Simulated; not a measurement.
C2H7GaO⁺, that is GaH2(OEt) with one electron fewer. The state is a doublet with charge 1. Geometry r2SCAN-D4/def2-SVP, that of the neutral singlet; atoms count from 1.

```xyz
11

Ga   -0.758    0.432    2.074
H    -1.879    1.327    2.663
H     0.016   -0.777    2.688
O    -0.288    0.897    0.416
C     0.678    0.228   -0.366
C     0.021   -0.511   -1.518
H     1.384    0.983   -0.763
H     1.279   -0.482    0.241
H     0.777   -0.978   -2.171
H    -0.648   -1.304   -1.143
H    -0.582    0.184   -2.122
```

Q: Estimate the Mulliken populations from the PBE0/def2-TZVP orbitals of the program.

A: 
```json
{"atom": "Ga1", "charge (e)": "0.43", "spin (α − β)": "0.01"}
{"atom": "H2", "charge (e)": "0.04", "spin (α − β)": "0.00"}
{"atom": "H3", "charge (e)": "0.03", "spin (α − β)": "0.02"}
{"atom": "O4", "charge (e)": "-0.02", "spin (α − β)": "0.72"}
{"atom": "C5", "charge (e)": "-0.10", "spin (α − β)": "0.02"}
{"atom": "C6", "charge (e)": "-0.35", "spin (α − β)": "0.11"}
{"atom": "H7", "charge (e)": "0.24", "spin (α − β)": "0.11"}
{"atom": "H8", "charge (e)": "0.18", "spin (α − β)": "0.00"}
{"atom": "H9", "charge (e)": "0.20", "spin (α − β)": "0.01"}
{"atom": "H10", "charge (e)": "0.17", "spin (α − β)": "0.01"}
{"atom": "H11", "charge (e)": "0.19", "spin (α − β)": "0.00"}
```
Mulliken values depend strongly on the basis.

Q: Where does the spin sit?

A: Summed by element: Ga 0.01, H 0.14, O 0.72, C 0.12, of 1 unpaired in all. Largest on single atoms: O4 0.72, H7 0.11, C6 0.11.

Q: And the Mayer bond orders between heavy atoms (over 0.3)?

A: Ga1–O4 0.73 (1.79 Å); O4–C5 1.06 (1.41 Å); C5–C6 0.96 (1.52 Å).
